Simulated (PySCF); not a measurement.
Input for PySCF:
```python
from pyscf import gto, scf, dft

mol = gto.Mole()
mol.atom = '''
    C     0.11500632    0.05201120   -0.05302050
    O     0.26258741    1.21666153   -0.49561643
    O    -1.20825450   -0.24327257    0.45360888
    H    -1.68617274    0.58417768    0.31791387
    C     0.98094306   -0.97998349    0.03343690
    H     0.68003939   -1.92741954    0.44895840
    H     1.99577385   -0.87603609   -0.31331037
'''
mol.basis = '6-31g*'
mol.charge = -1
mol.verbose = 3
mol.build()

mf = dft.RKS(mol)
mf.xc = 'camb3lyp'
mf = mf.density_fit(auxbasis='def2-universal-jkfit')
mf.kernel()
```

### Question
What does this run give for the total energy, nuclear repulsion energy, number of basis functions, HOMO-LUMO gap, Mulliken (on the basis functions themselves) charges in atom order, HOMO energy?

### Answer

| Item | Result |
|---|---|
| total energy | -228.3515 Eh |
| nuclear repulsion energy | 112.5199 Eh |
| number of basis functions | 62 |
| HOMO-LUMO gap | 9.50 eV |
| Mulliken (on the basis functions themselves) charges in atom order | C1 0.51, O2 -0.65, O3 -0.71, H4 0.34, C5 -0.54, H6 0.02, H7 0.03 |
| HOMO energy | -0.10 eV |

The 6-31G* basis has no diffuse functions, which an anion needs. The LUMO here is an unbound level placed by the basis, so the gap is not a physical excitation or binding energy, and the HOMO energy would also shift with diffuse functions.
